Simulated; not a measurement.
```yaml
crystal:
  periodic: [false, false, false]
  atoms:
    - {symbol: C, position_ang: [-1.961900, 0.956604, 0.722857]}
    - {symbol: O, position_ang: [-1.281939, -0.276253, 0.773012]}
    - {symbol: In, position_ang: [0.502366, -0.311679, -0.175495]}
    - {symbol: C, position_ang: [1.561139, -2.178960, 0.059864]}
    - {symbol: N, position_ang: [0.779528, 1.427126, -1.183426]}
    - {symbol: H, position_ang: [-2.313452, 1.266265, -0.313467]}
    - {symbol: H, position_ang: [-1.632242, 1.838891, 1.245199]}
    - {symbol: H, position_ang: [-3.001880, 0.746646, 1.223440]}
    - {symbol: H, position_ang: [0.956923, -2.889777, 0.597090]}
    - {symbol: H, position_ang: [2.565668, -2.005122, 0.495237]}
    - {symbol: H, position_ang: [1.719527, -2.504395, -1.007135]}
    - {symbol: H, position_ang: [1.795340, 1.661010, -1.434143]}
    - {symbol: H, position_ang: [0.278482, 2.203493, -0.897398]}
basis:
  gaussian: {orbitals: def2-TZVPP}
hamiltonian: {xc: {name: HF}}
correlation: {method: mp2, frozen_orbitals: {C: 9}}
output: {forces: true}
```

```sh
$ dft run in.yaml --threads 2 --pin off --events-out ev --progress --plain --max-ram 32768MiB --backend cuda --devices 0, --max-vram 18GiB
```

It prints (some lines left out):

```
Functional definition: HF
Error: "frozen_orbitals" has no count for O
```

Problem. What is wrong with this run?

Solution. Frozen orbitals are typed for one element alone, and the program wants a count for each. The input was rejected before any iteration.
